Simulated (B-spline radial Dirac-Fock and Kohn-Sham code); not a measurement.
# Electron momentum distribution of At³⁺: Compton profiles

System: the At³⁺ ion, [Xe] 4f14 5d10 6s2 6p2.

The run's input, task.json:

```json
{"items": [{
  "Z": 85,
  "q": 3,
  "cfg": [[1, 0, 2], [2, 0, 2], [2, 1, 6], [3, 0, 2], [3, 1, 6], [3, 2, 10], [4, 0, 2], [4, 1, 6], [4, 2, 10], [4, 3, 14], [5, 0, 2], [5, 1, 6], [5, 2, 10], [6, 0, 2], [6, 1, 2]],
  "A": 210,
  "rrms": 5.5391,
  "do": ["scatter"],
  "s": [0.0, 0.05, 0.1, 0.15, 0.2, 0.25, 0.3, 0.35, 0.4, 0.45, 0.5, 0.6, 0.7, 0.8, 0.9, 1.0, 1.1, 1.2, 1.4, 1.6, 1.8, 2.0, 2.5, 3.0, 3.5, 4.0, 5.0, 6.0],
  "pz": [0, 0.1, 0.2, 0.3, 0.4, 0.5, 0.6, 0.8, 1.0, 1.2, 1.4, 1.6, 1.8, 2.0, 2.5, 3.0, 4.0, 5.0, 7.0, 10.0, 15.0, 20.0, 30.0, 40.0, 60.0, 100.0],
  "hv_scatter": [5000, 10000, 17479.3, 20000, 30000, 50000, 200000, 500000]
}]}
```

Run with: `python xray_run.py task.json out`

Method: the impulse approximation on Dirac-Fock orbitals of the configuration average with a finite nucleus. Computed with an atomic code on a B-spline grid. pz is in atomic units of momentum; subshell profiles are per electron, for a selection of subshells; open shells are spread over both j values by their weights.

```csv
pz,J total,J 2s1/2,J 5p3/2,J 6s1/2,J 6p3/2
0,9.309,0.0299,0.212,0.727,0.548
0.1,9.269,0.0299,0.212,0.709,0.547
0.2,9.152,0.0299,0.212,0.657,0.544
0.3,8.961,0.0299,0.212,0.579,0.533
0.4,8.709,0.0299,0.211,0.486,0.508
0.5,8.410,0.0299,0.211,0.389,0.466
0.6,8.088,0.0299,0.209,0.299,0.410
0.8,7.455,0.0298,0.205,0.159,0.275
1,6.925,0.0298,0.196,0.0848,0.154
1.2,6.513,0.0297,0.184,0.0579,0.0767
1.4,6.168,0.0297,0.167,0.0531,0.0391
1.6,5.838,0.0296,0.148,0.0527,0.0260
1.8,5.495,0.0295,0.127,0.0495,0.0235
2,5.139,0.0295,0.107,0.0428,0.0234
2.5,4.278,0.0292,0.0612,0.0218,0.0187
3,3.602,0.0289,0.0319,0.00918,0.0106
4,2.833,0.0282,0.0132,0.00484,0.00250
5,2.405,0.0272,0.0124,0.00413,0.00172
7,1.684,0.0249,0.00652,0.00103,0.00106
10,0.9626,0.0207,0.00130,0.000511,0.000190
15,0.4747,0.0134,0.000893,0.000130,0.000126
20,0.2686,0.00751,0.000253,4.75e-05,3.62e-05
30,0.1058,0.00189,7.52e-05,2.46e-05,1.03e-05
40,0.04998,0.000790,5.59e-05,4.65e-06,7.72e-06
60,0.01617,0.000689,1.31e-05,1.46e-06,1.82e-06
100,0.003602,0.000273,< 1e-6,< 1e-6,< 1e-6
```

J(0) = 9.309. The 6s1/2 subshell gives the largest part, 16 %.

Mean momentum ⟨p⟩ by subshell (a.u.): 1s1/2 96.3, 2s1/2 34.3, 2p1/2 44.8, 2p3/2 37.7, 3s1/2 17.2, 3p1/2 20.5, 3p3/2 18.3, 3d3/2 22.1, 3d5/2 21.4, 4s1/2 9.05, 4p1/2 10.2, 4p3/2 9.28, 4d3/2 10.4, 4d5/2 10.1, 4f5/2 10.7, 4f7/2 10.6, 5s1/2 4.16, 5p1/2 4.43, 5p3/2 4.01, 5d3/2 3.90, 5d5/2 3.76, 6s1/2 1.62, 6p1/2 1.63, 6p3/2 1.48.
